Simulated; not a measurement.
System: HCl$_{2}$, net charge -1, singlet state. It need not be the lowest isomer of its formula. 
Coordinates optimised at B3LYP-D3(BJ)/def2-TZVP:
```
Cl
H 1 1.5741
Cl 2 1.5741 1 180.00
```
Charge -1, spin multiplicity 1.

Parts of the frozen-core correlation energy in STO-3G (hartree). Frozen orbitals: 10; correlated occupied orbitals by spin: 8 and 8; virtual: 1 and 1. Spin-orbit coupling is left out. No relativistic terms.

```json
[
 {"term": "reference (HF)", "value": "-909.69951"},
 {"term": "MP2 opposite-spin", "value": "-0.01263"},
 {"term": "MP2 same-spin", "value": "0.00000"},
 {"term": "CCSD correlation", "value": "-0.01644"},
 {"term": "(T)", "value": "0.00000"},
 {"term": "FCI minus CCSD(T)", "value": "0.00000"},
 {"term": "T1 diagnostic", "value": "0.004"},
 {"term": "largest doubles amplitude", "value": "0.077"}
]
```
